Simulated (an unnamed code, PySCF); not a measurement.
Molecule: GaF3, net charge 0, triplet state. SMILES of the parent species: [Ga]([F])([F])[F]
Geometry from a B3LYP-D3(BJ)/def2-TZVP (unnamed code) optimisation:
```xyz
4

Ga     0.2672    -0.2467    -0.3134
F     -1.5977    -0.1966     0.2318
F     -0.6255     1.4789    -0.2581
F      1.3028    -0.4327     1.1056
```
Charge 0, spin multiplicity 3.

Dipole moments at this geometry, in debye (magnitudes). All levels are spin-unrestricted. The HF/def2-TZVPD solution breaks the molecule's mirror symmetry: its dipole points well out of the mirror plane. The CCSD(T) value is built on a UHF solution that is a saddle point, not a minimum, in the orbitals, and the program doubts that state (other_roots).

| level | program | dipole (D) |
|---|---|---|
| HF/def2-TZVPD | PySCF | 3.59 |
| SVWN5/def2-TZVPD | unnamed code | 2.33 |
| PBE/def2-TZVPD | unnamed code | 2.30 |
| B97M-V/def2-TZVPD | unnamed code | 2.40 |
| PBE0/def2-TZVPD | unnamed code | 2.52 |
| TPSSh/def2-TZVPD | PySCF | … |
| wB97M-V/def2-TZVPD | unnamed code | 2.54 |
| wB97X-V/def2-TZVPD | unnamed code | 2.53 |
| CCSD(T)/aug-cc-pVDZ | unnamed code | … |

**Question.** What belongs in the gaps?

**Answer.** 
- TPSSh/def2-TZVPD, dipole (D): 2.42
- CCSD(T)/aug-cc-pVDZ, dipole (D): 2.56
